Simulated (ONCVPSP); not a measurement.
**Before and after: ONCV potential for Lr (Z = 103)**

```json
{
 "Element": "lawrencium",
 "Generator": "ONCVPSP 4.0.1",
 "Type": "optimised norm-conserving Vanderbilt (ONCV)",
 "Functional": "PBE",
 "Relativity": "fully relativistic",
 "Frozen core": "[Xe] 4f14 5d10 6s2",
 "Valence charge": "23",
 "Reference configuration": "5f14 6p6 7s1.5 7p1.5",
 "Partial waves": "7s: rc 2.80 bohr, ncon 4, nbas 8, qcut 2.3 1/bohr, 1 projector; 6p+7p: rc 2.65 bohr, ncon 5, nbas 8, qcut 5 1/bohr, 2 projectors; d scattering state at 0.32 Ha: rc 2.55 bohr, ncon 3, nbas 6, qcut 3.3 1/bohr, 2 projectors, debl 2.6 Ha; 5f: rc 0.95 bohr, ncon 3, nbas 6, qcut 12.8 1/bohr, 2 projectors, debl 0.5 Ha",
 "Local potential": "polynomial inside 0.85 bohr (lpopt 5, dvloc0 0 Ha)",
 "Core correction": "Teter function, fcfact 5, rcfact 1.8"
}
```

Open shells are filled in proportion to 2j + 1.

In the d channel the program set the typed energies aside and used 0.050, 2.650 Ha (j = l + 1/2; the other j can differ). In the f channel the program set the typed energies aside and used -0.502, 0.250 Ha (j = l + 1/2; the other j can differ).

Change: s: qcut 2.2; p: qcut 4.7; d: qcut 3.1; f: qcut 12.1.

Cutoffs: the cutoffs (Ha) at which the residual kinetic energy of the hardest occupied pseudo-wave falls to 1 and 0.1 mHa per electron; they do not see the model core or the augmentation charge, which bear on the density cutoff. Errors are all-electron minus pseudo energies relative to the spin-unpolarised reference configuration.

What does the change do?

The potential gets harder (90 Ha and 221 Ha → 156 Ha and 253 Ha); both files keep a bound ghost (d, p, s); the number of tests with a reliable result goes from 3 to 4; the errors of the 3 common tests hardly move.

```tsv
quantity	base	changed
cutoff, loose	90 Ha	156 Ha
cutoff, tight	221 Ha	253 Ha
loose cutoff by channel	s 3.0 Ha, p 9.8 Ha, f 90 Ha	s 4.2 Ha, p 9.3 Ha, f 156 Ha
bound ghosts	s, p3/2, d5/2, p1/2, d3/2	s, p3/2, d5/2, p1/2, d3/2
GHOST(+) flags under 300 eV	none	none
tests with a reliable result	3 of 4	4 of 4
error for 5f14 6p6 7s2 7p1, meV [ΔE -2.30 eV]	-1.4	-1.4
error for 5f14 6p6 7s2 7p0, meV [ΔE 1.70 eV]	-4.3	-4.2
error for 5f14 6p6 7s1 7p0, meV [ΔE 16.52 eV]	+6.4	+6.7
s: phases at 2.84 bohr within 0.05 rad from the reference energy up to (Ha; the scan ends near 5)	0.4	0.4
p3/2: phases at 2.69 bohr within 0.05 rad from the reference energy up to (Ha; the scan ends near 5)	3.7	3.6
p1/2: phases at 2.69 bohr within 0.05 rad from the reference energy up to (Ha; the scan ends near 5)	3.2	3.3
d5/2: phases at 2.58 bohr within 0.05 rad from the reference energy up to (Ha; the scan ends near 5)	to the end of the scan	to the end of the scan
d3/2: phases at 2.58 bohr within 0.05 rad from the reference energy up to (Ha; the scan ends near 5)	to the end of the scan	to the end of the scan
f7/2: phases at 0.96 bohr within 0.05 rad from the reference energy up to (Ha; the scan ends near 5)	to the end of the scan	to the end of the scan
f5/2: phases at 0.96 bohr within 0.05 rad from the reference energy up to (Ha; the scan ends near 5)	to the end of the scan	to the end of the scan
rms error of d²Exc/dni dnj with the model core, mHa	2.19	2.19
```

 A true bound ghost makes a file unfit for plane-wave use even where its test errors are small: the radial tests pick states by their node count and pass the ghost by.

Of two timed runs behind this, the shorter needed 7.8 s of wall time and the longer 8.2 s, on one thread (processor not recorded).
